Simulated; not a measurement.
**Nudged elastic band run: H₉NOSi₂**

Input:

```yaml
crystal:
  periodic: [false, false, false]
  atoms:
    - { symbol: Si, position_ang: [-0.358632, 0.2757, 0.056987] }
    - { symbol: O, position_ang: [-0.660786, -0.165745, 1.609305] }
    - { symbol: Si, position_ang: [-1.619308, -0.132504, 2.9257] }
    - { symbol: H, position_ang: [-2.908734, -0.797145, 2.654425] }
    - { symbol: H, position_ang: [-0.940733, -0.845632, 4.023272] }
    - { symbol: H, position_ang: [-1.884012, 1.255763, 3.349659] }
    - { symbol: H, position_ang: [1.03164, 0.728163, -0.080227] }
    - { symbol: H, position_ang: [-1.246947, 1.410488, -0.284692] }
    - { symbol: H, position_ang: [-0.659854, -0.826041, -0.867204] }
    - { symbol: "N", position_ang: [1.7554, -2.289729, 0.817196] }
    - { symbol: H, position_ang: [1.528952, -3.252391, 0.651032] }
    - { symbol: H, position_ang: [2.752975, -2.224618, 0.894686] }
    - { symbol: H, position_ang: [1.365539, -2.037107, 1.705061] }
basis:
  gaussian: { orbitals: "6-31G*" }
hamiltonian:
  xc: hf
neb:
  order_check: false
  images: 5
  f_tol: 0.03
  max_iterations: 60
  final_atoms:
    - { symbol: Si, position_ang: [0.70125982, -0.50815822, -0.96147911] }
    - { symbol: O, position_ang: [-0.34564662, 0.22129637, 2.69932873] }
    - { symbol: Si, position_ang: [-1.44937315, -0.39000398, 3.74052496] }
    - { symbol: H, position_ang: [-2.65076247, -0.89794549, 3.03979428] }
    - { symbol: H, position_ang: [-0.90380895, -1.51748031, 4.53015613] }
    - { symbol: H, position_ang: [-1.84936433, 0.68687473, 4.65992348] }
    - { symbol: H, position_ang: [1.47272659, 0.71689015, -0.70080047] }
    - { symbol: H, position_ang: [-0.70943288, -0.19772258, -1.24379274] }
    - { symbol: H, position_ang: [1.27289081, -1.18138285, -2.14785903] }
    - { symbol: "N", position_ang: [0.74873824, -1.48151876, 0.49354679] }
    - { symbol: H, position_ang: [0.21743005, -2.33103797, 0.47798995] }
    - { symbol: H, position_ang: [1.65804481, -1.68089542, 0.86549927] }
    - { symbol: H, position_ang: [-0.00720193, -0.33971365, 2.00236776] }
  initial_path:
    images:
      - { positions_ang: [[-0.358632, 0.2757, 0.056987], [-0.660786, -0.165745, 1.609305], [-1.619308, -0.132504, 2.9257], [-2.908734, -0.797145, 2.654425], [-0.940733, -0.845632, 4.023272], [-1.884012, 1.255763, 3.349659], [1.03164, 0.728163, -0.080227], [-1.246947, 1.410488, -0.284692], [-0.659854, -0.826041, -0.867204], [1.7554, -2.289729, 0.817196], [1.528952, -3.252391, 0.651032], [2.752975, -2.224618, 0.894686], [1.365539, -2.037107, 1.705061]] }
      - { positions_ang: [[-0.23280784, 0.18435306, 0.03898245], [-0.44012643, -0.11155114, 1.75050031], [-1.52154792, -0.22110698, 2.94515088], [-2.68993929, -0.93820934, 2.50655514], [-0.92045027, -0.9445653, 4.06828503], [-1.9229895, 1.11183659, 3.37004146], [1.15433983, 0.48155718, -0.21057557], [-1.04865589, 1.34078269, -0.35187099], [-0.66559075, -0.9444572, -0.74217163], [1.5375348, -2.09037252, 0.77042823], [1.2368928, -3.05214365, 0.65195716], [2.53277158, -2.00925531, 0.94208649], [1.13606888, -1.70766609, 1.71583103]] }
      - { positions_ang: [[-0.10698369, 0.09300613, 0.02097791], [-0.21946686, -0.05735728, 1.89169561], [-1.42378785, -0.30970995, 2.96460176], [-2.47114458, -1.07927368, 2.35868528], [-0.90016754, -1.0434986, 4.11329805], [-1.961967, 0.96791018, 3.39042392], [1.27703965, 0.23495137, -0.34092414], [-0.85036477, 1.27107739, -0.41904997], [-0.6713275, -1.06287341, -0.61713925], [1.31966961, -1.89101604, 0.72366045], [0.94483359, -2.85189629, 0.65288233], [2.31256816, -1.79389262, 0.98948698], [0.90659877, -1.37822519, 1.72660107]] }
      - { positions_ang: [[0.01884047, 0.00165919, 0.00297336], [0.0011927, -0.00316342, 2.03289092], [-1.32602777, -0.39831293, 2.98405264], [-2.25234987, -1.22033802, 2.21081542], [-0.87988481, -1.1424319, 4.15831108], [-2.00094449, 0.82398376, 3.41080638], [1.39973948, -0.01165445, -0.47127271], [-0.65207366, 1.20137208, -0.48622896], [-0.67706425, -1.18128961, -0.49210688], [1.10180441, -1.69165955, 0.67689268], [0.65277439, -2.65164894, 0.65380749], [2.09236474, -1.57852994, 1.03688748], [0.67712865, -1.04878428, 1.7373711]] }
      - { positions_ang: [[0.24631358, -0.16827995, -0.3185108], [-0.1144204, 0.07165651, 2.25503686], [-1.3671429, -0.39554328, 3.23621008], [-2.38515407, -1.11287385, 2.4871417], [-0.88785952, -1.26744804, 4.28225943], [-1.95041777, 0.77828075, 3.82717874], [1.42406852, 0.23119375, -0.54778196], [-0.6711934, 0.7350072, -0.73875022], [-0.02707923, -1.18132069, -1.04402426], [0.98411569, -1.62161262, 0.61577738], [0.50765961, -2.54477862, 0.59520164], [1.94759143, -1.61265176, 0.97975807], [0.44901846, -0.8124274, 1.82570332]] }
      - { positions_ang: [[0.4737867, -0.33821908, -0.63999495], [-0.23003351, 0.14647644, 2.47718279], [-1.40825803, -0.39277363, 3.48836752], [-2.51795827, -1.00540967, 2.76346799], [-0.89583424, -1.39246418, 4.40620778], [-1.89989105, 0.73257774, 4.24355111], [1.44839756, 0.47404195, -0.62429122], [-0.69031314, 0.26864231, -0.99127148], [0.62290579, -1.18135177, -1.59594165], [0.86642697, -1.55156569, 0.55466209], [0.36254483, -2.4379083, 0.5365958], [1.80281812, -1.64677359, 0.92262867], [0.22090826, -0.57607052, 1.91403554]] }
      - { positions_ang: [[0.70125982, -0.50815822, -0.96147911], [-0.34564662, 0.22129637, 2.69932873], [-1.44937315, -0.39000398, 3.74052496], [-2.65076247, -0.89794549, 3.03979428], [-0.90380895, -1.51748031, 4.53015613], [-1.84936433, 0.68687473, 4.65992348], [1.47272659, 0.71689015, -0.70080047], [-0.70943288, -0.19772258, -1.24379274], [1.27289081, -1.18138285, -2.14785903], [0.74873824, -1.48151876, 0.49354679], [0.21743005, -2.33103797, 0.47798995], [1.65804481, -1.68089542, 0.86549927], [-0.00720193, -0.33971365, 2.00236776]] }
```

Run as:

```bash
$ dft run input.yaml --threads 1 --pin off --max-ram 2048MiB --backend cpu --events-out ev --progress --plain --runs-dir out
```

Output, in part (warnings, iteration lines, the closing report on the highest movable image, with atoms numbered from 0):

```
NEB end point (image 0): max|allowed force component| = 1.861e-2 eV/Å (the criterion of neb.relax_end_points is 1.000e-2)
NEB end point (image 6): max|allowed force component| = 1.964e-2 eV/Å (the criterion of neb.relax_end_points is 1.000e-2)
NEB iter   1: max|band force component| = 6.041e0 eV/Å  barrier→ = 5.2487 eV  barrier← = 4.6598 eV  Δτ_max = 0.2000 Å  (223 SCF iters)
NEB iter   2: max|band force component| = 2.896e0 eV/Å  barrier→ = 2.9329 eV  barrier← = 2.3440 eV  Δτ_max = 0.2000 Å  (151 SCF iters)
NEB iter   3: max|band force component| = 5.105e0 eV/Å  barrier→ = 2.7139 eV  barrier← = 2.1250 eV  Δτ_max = 0.1020 Å  (148 SCF iters)
NEB iter   4: max|band force component| = 1.626e0 eV/Å  barrier→ = 2.6662 eV  barrier← = 2.0773 eV  Δτ_max = 0.2000 Å  (152 SCF iters)
NEB iter   5: max|band force component| = 1.171e0 eV/Å  barrier→ = 2.6807 eV  barrier← = 2.0918 eV  Δτ_max = 0.1985 Å  (150 SCF iters)
NEB iter   6: max|band force component| = 9.604e-1 eV/Å  barrier→ = 2.5255 eV  barrier← = 1.9366 eV  Δτ_max = 0.1995 Å  (148 SCF iters)
NEB iter   7: max|band force component| = 1.252e0 eV/Å  barrier→ = 2.3962 eV  barrier← = 1.8073 eV  Δτ_max = 0.1010 Å  (149 SCF iters)
NEB iter   8: max|band force component| = 4.553e-1 eV/Å  barrier→ = 2.3088 eV  barrier← = 1.7199 eV  CI = image 3  Δτ_max = 0.2000 Å  (154 SCF iters)
NEB iter   9: max|band force component| = 1.456e0 eV/Å  barrier→ = 2.2920 eV  barrier← = 1.7031 eV  CI = image 3  Δτ_max = 0.1000 Å  (154 SCF iters)
NEB iter  10: max|band force component| = 1.552e0 eV/Å  barrier→ = 2.2366 eV  barrier← = 1.6476 eV  CI = image 3  Δτ_max = 0.2000 Å  (152 SCF iters)
NEB iter  11: max|band force component| = 1.395e0 eV/Å  barrier→ = 2.1174 eV  barrier← = 1.5285 eV  CI = image 3  Δτ_max = 0.1998 Å  (147 SCF iters)
NEB iter  12: max|band force component| = 1.151e0 eV/Å  barrier→ = 2.0267 eV  barrier← = 1.4378 eV  CI = image 3  Δτ_max = 0.2000 Å  (150 SCF iters)
NEB iter  13: max|band force component| = 5.908e-1 eV/Å  barrier→ = 1.9788 eV  barrier← = 1.3899 eV  CI = image 3  Δτ_max = 0.0957 Å  (148 SCF iters)
NEB iter  14: max|band force component| = 3.781e-1 eV/Å  barrier→ = 1.9644 eV  barrier← = 1.3755 eV  CI = image 3  Δτ_max = 0.1210 Å  (154 SCF iters)
NEB iter  15: max|band force component| = 2.871e-1 eV/Å  barrier→ = 1.9610 eV  barrier← = 1.3721 eV  CI = image 3  Δτ_max = 0.0603 Å  (154 SCF iters)
NEB iter  16: max|band force component| = 2.268e-1 eV/Å  barrier→ = 1.9550 eV  barrier← = 1.3661 eV  CI = image 3  Δτ_max = 0.0601 Å  (154 SCF iters)
NEB iter  17: max|band force component| = 1.481e-1 eV/Å  barrier→ = 1.9508 eV  barrier← = 1.3618 eV  CI = image 3  Δτ_max = 0.0603 Å  (154 SCF iters)
NEB iter  18: max|band force component| = 9.476e-2 eV/Å  barrier→ = 1.9483 eV  barrier← = 1.3594 eV  CI = image 3  Δτ_max = 0.0603 Å  (150 SCF iters)
NEB iter  19: max|band force component| = 8.927e-2 eV/Å  barrier→ = 1.9471 eV  barrier← = 1.3582 eV  CI = image 3  Δτ_max = 0.0602 Å  (152 SCF iters)
NEB iter  20: max|band force component| = 6.320e-2 eV/Å  barrier→ = 1.9463 eV  barrier← = 1.3574 eV  CI = image 3  Δτ_max = 0.0357 Å  (153 SCF iters)
NEB iter  21: max|band force component| = 6.628e-2 eV/Å  barrier→ = 1.9459 eV  barrier← = 1.3570 eV  CI = image 3  Δτ_max = 0.0179 Å  (148 SCF iters)
NEB iter  22: max|band force component| = 6.996e-2 eV/Å  barrier→ = 1.9457 eV  barrier← = 1.3568 eV  CI = image 3  Δτ_max = 0.0089 Å  (143 SCF iters)
NEB iter  23: max|band force component| = 6.335e-2 eV/Å  barrier→ = 1.9455 eV  barrier← = 1.3566 eV  CI = image 3  Δτ_max = 0.0089 Å  (120 SCF iters)
NEB iter  24: max|band force component| = 5.622e-2 eV/Å  barrier→ = 1.9454 eV  barrier← = 1.3565 eV  CI = image 3  Δτ_max = 0.0089 Å  (120 SCF iters)
NEB iter  25: max|band force component| = 4.073e-2 eV/Å  barrier→ = 1.9452 eV  barrier← = 1.3563 eV  CI = image 3  Δτ_max = 0.0179 Å  (120 SCF iters)
NEB iter  26: max|band force component| = 4.275e-2 eV/Å  barrier→ = 1.9451 eV  barrier← = 1.3561 eV  CI = image 3  Δτ_max = 0.0089 Å  (134 SCF iters)
NEB iter  27: max|band force component| = 3.647e-2 eV/Å  barrier→ = 1.9450 eV  barrier← = 1.3561 eV  CI = image 3  Δτ_max = 0.0089 Å  (119 SCF iters)
NEB iter  28: max|band force component| = 2.170e-2 eV/Å  barrier→ = 1.9449 eV  barrier← = 1.3560 eV  CI = image 3  Δτ_max = 0.0089 Å  (121 SCF iters)
NEB iter  29: max|band force component| = 2.201e-2 eV/Å  barrier→ = 1.9448 eV  barrier← = 1.3559 eV  CI = image 3  Δτ_max = 0.0000 Å  (186 SCF iters)
Total energy: -19384.69618327 eV, -712.3744453162 hartree
Atom 0 at     0.294911    -0.329525    -0.276359 Å, force     0.000402    -0.001966     0.000312 eV/Å
Atom 1 at    -0.523726    -0.607310     1.999707 Å, force     0.001257    -0.006985    -0.005471 eV/Å
Atom 2 at    -1.663336    -0.460582     3.108169 Å, force     0.000089     0.000844     0.003015 eV/Å
Atom 3 at    -3.000368    -0.921803     2.639921 Å, force     0.000789     0.001386     0.001016 eV/Å
Atom 4 at    -1.373559    -1.256196     4.335811 Å, force     0.000100    -0.000798    -0.000586 eV/Å
Atom 5 at    -1.858654     0.939620     3.574906 Å, force     0.000330     0.000870    -0.000953 eV/Å
Atom 6 at     1.085451    -0.383593    -1.536112 Å, force     0.000479     0.000243     0.000524 eV/Å
Atom 7 at     0.316934     1.065968     0.143073 Å, force    -0.000335    -0.000230     0.000684 eV/Å
Atom 8 at    -0.959244    -1.011593    -0.570285 Å, force     0.000194    -0.000325    -0.000596 eV/Å
Atom 9 at     1.375932    -1.370199     0.824315 Å, force     0.015229     0.007662    -0.013068 eV/Å
Atom 10 at     1.480881    -2.325864     0.530761 Å, force    -0.002178    -0.000665     0.000303 eV/Å
Atom 11 at     2.288328    -0.986243     0.999937 Å, force     0.000738    -0.002724    -0.001672 eV/Å
Atom 12 at     0.691950    -1.253479     1.681355 Å, force    -0.017093     0.002688     0.016491 eV/Å
Dipole moment:     1.088107    -0.409036    -0.689325 e Å
```

The forces met the threshold. The band force fell under the threshold earlier too, but the program's further tests of the path sent the band on. The profile has 2 maxima (images 3, 5) with wells between them (image 4): this band takes more than one step, which may be the mechanism or a detour left from its start path. Neighbouring images differ by up to 1.4 eV, so the band resolves the path poorly. A vibrational analysis at the climbing image gives one clearly imaginary mode, 434i cm⁻¹, and a faint second one (25i cm⁻¹) that may be numerical noise or a soft torsion: probably a first-order saddle point. The orbitals stay closed-shell, which can raise the energy where a bond breaks towards radicals; this wasn't checked here.

Final band (atoms are numbered from 1 in the order of the input):

```json
{"image": "0", "path coordinate (Å)": "0.00", "energy (kJ/mol)": "0.0", "Si1–O2 (Å)": "1.64", "N10–H13 (Å)": "1.00", "Si1–N10 (Å)": "3.41"}
{"image": "1", "path coordinate (Å)": "1.45", "energy (kJ/mol)": "9.1", "Si1–O2 (Å)": "1.65", "N10–H13 (Å)": "1.00", "Si1–N10 (Å)": "2.94"}
{"image": "2", "path coordinate (Å)": "2.89", "energy (kJ/mol)": "97.7", "Si1–O2 (Å)": "1.72", "N10–H13 (Å)": "1.00", "Si1–N10 (Å)": "2.22"}
{"image": "3", "path coordinate (Å)": "4.34", "energy (kJ/mol)": "187.6", "Si1–O2 (Å)": "2.43", "N10–H13 (Å)": "1.10", "Si1–N10 (Å)": "1.86"}
{"image": "4", "path coordinate (Å)": "6.78", "energy (kJ/mol)": "57.3", "Si1–O2 (Å)": "3.82", "N10–H13 (Å)": "2.03", "Si1–N10 (Å)": "1.75"}
{"image": "5", "path coordinate (Å)": "9.22", "energy (kJ/mol)": "61.4", "Si1–O2 (Å)": "3.95", "N10–H13 (Å)": "2.05", "Si1–N10 (Å)": "1.75"}
{"image": "6", "path coordinate (Å)": "11.66", "energy (kJ/mol)": "56.8", "Si1–O2 (Å)": "3.88", "N10–H13 (Å)": "2.04", "Si1–N10 (Å)": "1.75"}
```

Time of the run: 4.2 min on 1 thread of Arm Neoverse V2, with other jobs on the host, peak memory 0.17 GiB.
